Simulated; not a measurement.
AlEt2(SiH3) (C4H13AlSi). Total charge 0; singlet. Geometry PBE-D4/def2-SVP, basis def2-TZVP.

Cartesian coordinates in Å:
```
Al 0.078 -0.151 -0.013
C -0.263 -0.985 -1.778
C -1.372 -0.357 -2.636
H -0.458 -2.071 -1.611
H 0.710 -0.972 -2.327
H -1.487 -0.857 -3.622
H -2.361 -0.405 -2.133
H -1.177 0.718 -2.840
C 1.339 -0.980 1.272
C 1.756 -0.145 2.493
H 2.233 -1.321 0.699
H 0.856 -1.933 1.601
H 2.432 -0.700 3.178
H 2.290 0.783 2.196
H 0.878 0.178 3.092
Si -1.140 1.935 0.532
H -0.848 3.020 -0.481
H -0.828 2.517 1.890
H -2.638 1.726 0.487
```

| run | HOMO (eV) | LUMO (eV) |
| --- | --- | --- |
| A | -9.54 | 0.60 |
| B | -7.13 | -1.33 |
| C | -6.13 | -1.97 |
| D | -9.23 | 0.45 |
| E | -5.90 | -2.19 |
| F | -6.98 | -1.43 |

LC-ωPBE has ω = 0.4 bohr⁻¹.

Q: The runs used LC-ωPBE, PBE, PBE0, r2SCAN, r2SCAN0, ωB97X-V. Estimate which is which.

A: A LC-ωPBE (range-separated); B r2SCAN0 (25 % exact exchange); C r2SCAN (0 % exact exchange); D ωB97X-V (range-separated); E PBE (0 % exact exchange); F PBE0 (25 % exact exchange). Exact exchange lowers occupied and raises empty levels; among semilocal functionals meta-GGAs tend to open the gap a little, and such runs are hard to tell apart. The gap grows from 3.71 eV (PBE) to 10.14 eV (LC-ωPBE).

Cost: 6 timed runs behind this (inputs of 19 atoms) took 13 to 16 s of wall time each (median 14 s), on one NVIDIA H100 GPU, with 2 threads of AMD EPYC 7R13. Of these: wB97X-V/def2-TZVP single point, 14 s; LC-wPBE/def2-TZVP single point, 15 s; PBE-D4/def2-TZVP single point, 16 s. This isn't a like-for-like benchmark. The hosts and some GPUs were shared with other jobs. The program was a development build.
